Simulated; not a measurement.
One composition, many first guesses: GaF(OH)2. Multiplicity 1 throughout.

Level of theory: B3LYP (VWN5)/def2-TZVP, restricted.

|  | start | first stationary point | final structure | point group | ΔE (kcal/mol) |
|---|---|---|---|---|---|
| A | pyramidal, angles summing to 284° | minimum | same bonds, trigonal planar | C2v | 0.0 |
| B | trigonal planar | minimum | same bonds, trigonal planar | C2v | 0.0 |
| C | T-shaped, trans F/O | minimum | same bonds, trigonal planar; against A: another conformation, H–O–Ga–O torsions 0/180° against 180° | Cs | 0.2 |
| D | T-shaped, trans O/O | minimum | same bonds, trigonal planar; against A: another conformation, H–O–Ga–O torsions 0/180° against 180° | Cs | 0.2 |

ΔE is the electronic energy of the final structure above the lowest one found. Bonds are judged by distance (1.2 times the sum of covalent radii, 1.32 for bridging hydrogen, 1.5 where pieces are held stiffly; atoms across a flat four-ring of two O, N, S or halogen bridges, and doubly bridged s-block atoms, are not joined). An optimiser finds the nearest stationary point, so a lower structure may exist.
